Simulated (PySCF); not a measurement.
These are PBE-D3(BJ)/def2-TZVP // TPSS-D3(BJ)/def2-SVP (PySCF 2.14.0) values and carry that method's errors. All species are isolated molecules in the gas phase. 

Reference species: [Pt(CO)3(CS)] (neutral, multiplicity 1).

* **HOMO**: -6.40 eV
* **LUMO**: -3.01 eV

Changed species: [Pt(CO)4] (L = CO; the reference has L = CS).

Give the shifts of the HOMO and LUMO.

the HOMO decreases by 0.30 eV, to -6.70 eV; the LUMO goes up by 0.74 eV, to -2.27 eV.
